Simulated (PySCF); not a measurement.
A GIAO shielding run with PySCF (density fitting, non-relativistic, gas phase) on SMILES C1[Si](C)(C)CC[PH](=S)C1, C₆H₁₅PSSi:

```
{"job": {"kind": "nmr", "xc": "PBE0", "basis": "pcSseg-1"}, "charge": 0, "multiplicity": 1}
C     -1.803701    -0.693524     1.264904
Si    -0.958997     0.132492    -0.232226
C     -2.238726     0.824065    -1.456421
C      0.147433    -1.142996    -1.128631
C      1.354606    -1.537452    -0.289209
P      2.417422    -0.116216     0.166256
S      4.104056    -0.583883     0.982638
C      1.375512     1.033843     1.140033
C      0.169110     1.553069     0.370701
H     -2.428085     0.015208     1.800911
H     -1.081373    -1.092630     1.971561
H     -2.440967    -1.514626     0.950004
H     -1.770124     1.298449    -2.312436
H     -2.882414     0.035204    -1.829294
H     -2.871666     1.562524    -0.977105
H      0.499664    -0.729235    -2.075278
H     -0.418803    -2.042296    -1.375831
H      2.003843    -2.248854    -0.813901
H      1.056724    -2.011919     0.652530
H      2.502502     0.564382    -1.059936
H      1.077774     0.488320     2.042410
H      2.037013     1.847008     1.462087
H     -0.384583     2.244156     1.008031
H      0.522045     2.134675    -0.482830
```

Hardware: 1 thread of an Arm Neoverse V1, shared host. The job also computes population analyses, field gradients, ring-centre shieldings.

(1) How large is the calculation?

(2) How long does it take?

Results:

(1) 96 electrons, 249 basis functions and 1359 auxiliary functions.

(2) 77 s of wall time, with 13 SCF cycles and 4 response iterations. Times on a shared host scatter by some tens of per cent.
